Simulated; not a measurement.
Reactions of FH2MoNO2 (`[NH2][Mo](=[O])(=[O])[F]`).

Gas-phase electronic energies from the program, PBE0-D4/def2-TZVP geometries. CBS: MP2 limit from def2 TZ/QZ plus the TZ coupled-cluster correction, frozen cores. This one scheme is used for every species. Double bonds are as drawn, so ΔE can hold a change between cis and trans. Elements past krypton have def2 core potentials. For Mo, W outer-core shells are correlated without core-valence functions, which leaves a few kJ/mol of doubt a bond. Each species was taken in one conformer, which may not be the lowest.

```
                                                                                                       reaction  CCSD/CBS(def2) (kJ/mol)  CCSD(T)/CBS(def2) (kJ/mol)
                                             `[NH2][Mo](=[O])(=[O])[F]` + H₂O → `[O]=[Mo](=[O])([OH])[F]` + NH₃                      -17                         -17
                                        `[NH2][Mo](=[O])(=[O])[F]` + `CNC` → `C[N](C)[Mo](=[O])(=[O])[F]` + NH₃                      -24                         -30
                              `[NH2][Mo](=[O])(=[O])[F]` + `N/C=C\N` → `[NH2][Mo]([NH2])(=[O])=[O]` + `N/C=C\F`                       84                          84
                                           `[NH2][Mo](=[O])(=[O])[F]` + H₂O → `[NH2][Mo](=[O])(=[O])[OH]` + H–F                       31                          30
                                             `[NH2][Mo](=[O])(=[O])[F]` + HCl → `[O]=[Mo](=[O])([F])[Cl]` + NH₃                      -47                         -50
                      `[NH2][Mo](=[O])(=[O])[F]` + `CO[Si](C)(O)F` → `[O]=[Mo](=[O])([F])[F]` + `CO[Si](C)(N)O`                       63                          61
`[NH2][Mo](=[O])(=[O])[F]` + `[S]=[W](=[S])([Cl])[Cl]` → `[O]=[Mo](=[O])([F])[Cl]` + `[NH2][W](=[S])(=[S])[Cl]`                      -14                         -14
                                           `[NH2][Mo](=[O])(=[O])[F]` + CH₃OH → `C[O][Mo](=[O])(=[O])[F]` + NH₃                      -33                         -35
                               `[NH2][Mo](=[O])(=[O])[F]` + `OB(Cl)CF` → `[O]=[Mo](=[O])([OH])[F]` + `NB(Cl)CF`                      -16                         -16
                            `[NH2][Mo](=[O])(=[O])[F]` + `CN(C)[SiH]` → `C[N](C)[Mo](=[O])(=[O])[F]` + `N[SiH]`                      -13                         -15
```

Largest T1 diagnostic: 0.025, for `[O]=[Mo](=[O])([OH])[F]`.

Wall-clock times of runs on species here (2 to 15 atoms): PBE0-D4/def2-TZVP relaxation (24 runs), 0.65 to 66 s each on 2 to 4 threads, plus one NVIDIA H100 GPU for 3 of the runs; PBE0-D4/def2-TZVP vibrational analysis (22 runs), 0.8 s to 2.9 min each on 2 to 4 threads, plus one NVIDIA H100 GPU for one of the runs. They ran on various AMD EPYC, Arm Neoverse and Intel Xeon processors (where recorded). Some hosts and some GPUs were shared, so the times are rough. The program was a development build.
